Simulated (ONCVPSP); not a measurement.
**Which change was made? (Pa, ONCV)**

* Element: Pa (Z = 91)
* Generator: ONCVPSP 4.0.1
* Type: optimised norm-conserving Vanderbilt (ONCV)
* Functional: PBE
* Relativity: scalar-relativistic
* Frozen core: [Xe] 4f14 5d10
* Valence charge: 13
* Reference configuration: 5f2 6s2 6p6 6d1 (charge +2)
* Partial waves: 6s: rc 2.40 bohr, ncon 4, nbas 7, qcut 4.4 1/bohr, 2 projectors, debl 1 Ha; 6p: rc 2.30 bohr, ncon 4, nbas 8, qcut 6.3 1/bohr, 2 projectors, debl 2 Ha; 6d: rc 4.00 bohr, ncon 4, nbas 8, qcut 3.8 1/bohr, 2 projectors, debl 0.6 Ha; 5f: rc 1.95 bohr, ncon 4, nbas 9, qcut 8.5 1/bohr, 2 projectors, debl 3.3 Ha
* Local potential: polynomial inside 1.70 bohr (lpopt 5, dvloc0 0 Ha)
* Core correction: Teter function, fcfact 2.25, rcfact 1.5

In the s channel the program set the typed energies aside and used -2.151, 0.050 Ha.

Cutoffs, loose and tight: the cutoffs (Ha) at which the residual kinetic energy of the hardest occupied pseudo-wave falls to 1 and 0.1 mHa per electron. They do not see the model core or the augmentation charge, which bear on the density cutoff. Test errors are all-electron minus pseudo excitation energies from the reference, over the configurations 5f2 6s2 6p6 6d1 7s2; 5f2 6s2 6p6 6d1 7s1; 5f2 6s2 6p6 6d0; 5f2 6s2 6p6 6d1 7p1; variants that change the core or the reference have their own tests.

The base gives: outcome: generated, projector energies reset by the program; cutoff, loose: 29 Ha; cutoff, tight: 32 Ha; bound ghosts: none; GHOST(+) flags above zero: s, p; largest test error (meV): -10.

Task: After one change the result is: outcome: generated, projector energies reset by the program; cutoff, loose: 29 Ha; cutoff, tight: 32 Ha; bound ghosts: none; GHOST(+) flags above zero: s, p; largest test error (meV): -34. Which change was it?
A. core correction Teter function, fcfact 2.25, rcfact 1.7
B. s: rc 3.48
C. core [Rn], valence charge 5; reference 5f2 6d1 7s2; waves now 7s: rc 3.20 bohr, ncon 4, nbas 9, qcut 1.6 1/bohr, 2 projectors, debl 3.8 Ha; p scattering state at 0.22 Ha: rc 3.05 bohr, ncon 4, nbas 8, qcut 2.6 1/bohr, 2 projectors, debl 3 Ha; 6d: rc 3.30 bohr, ncon 4, nbas 9, qcut 4.8 1/bohr, 2 projectors, debl 1.4 Ha; 5f: rc 2.00 bohr, ncon 5, nbas 9, qcut 8.5 1/bohr, local; local potential the f channel

Result: A. The others give: core [Rn], valence charge 5; reference 5f2 6d1 7s2; waves now 7s: rc 3.20 bohr, ncon 4, nbas 9, qcut 1.6 1/bohr, 2 projectors, debl 3.8 Ha; p scattering state at 0.22 Ha: rc 3.05 bohr, ncon 4, nbas 8, qcut 2.6 1/bohr, 2 projectors, debl 3 Ha; 6d: rc 3.30 bohr, ncon 4, nbas 9, qcut 4.8 1/bohr, 2 projectors, debl 1.4 Ha; 5f: rc 2.00 bohr, ncon 5, nbas 9, qcut 8.5 1/bohr, local; local potential the f channel → outcome: failed: ERROR pspot: first pseudo wave function has node, program will stop | s: rc 3.48 → outcome: generated, projector energies reset by the program; cutoff, loose: 29 Ha; cutoff, tight: 32 Ha; bound ghosts: none; GHOST(+) flags above zero: s, p; largest test error (meV): +95.

Run times: 4 timed runs behind this (1 unconverged or failed) lasted 2.2 to 12 s of wall time each, on one thread (processor not recorded).
